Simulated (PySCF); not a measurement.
## Cost of excited-state runs on SMILES B[C@@H]1OC(=C)C[C@H]1Cl, C₅H₈BClO

Geometry (Å), atoms numbered from 1 in this order:
```xyz
16

B    -0.9454    2.1156    1.1228
C    -0.2624    0.7308    0.8161
O     0.8756    0.7959   -0.0443
C     1.0353   -0.3852   -0.7103
C     2.0548   -0.6144   -1.5225
C    -0.0971   -1.3310   -0.3894
C    -1.1355   -0.3859    0.2037
Cl   -2.1785   -1.1534    1.4153
H    -1.9656    2.1080    1.6861
H    -0.4159    3.1044    0.8129
H     0.0875    0.3551    1.8000
H     2.1414   -1.5463   -2.0469
H     2.8193    0.1235   -1.6756
H    -0.4521   -1.8653   -1.2679
H     0.2236   -2.0616    0.3582
H    -1.7926    0.0189   -0.5697
```

PySCF with density fitting, on 1 thread of an Arm Neoverse V2, shared host. Command: `OMP_NUM_THREADS=1 python excited_run.py task.json out`

(1) How long does this run take, and how much memory?
- circular dichroism and optical rotation, PBE0/def2-SVPD; 12 states

Answers

(1) 
| run | level | basis functions | wall time | peak memory (GiB) |
| --- | --- | --- | --- | --- |
| circular dichroism and optical rotation | PBE0/def2-SVPD | 234 | 92 s | 1 |

Times from a shared host are rough.
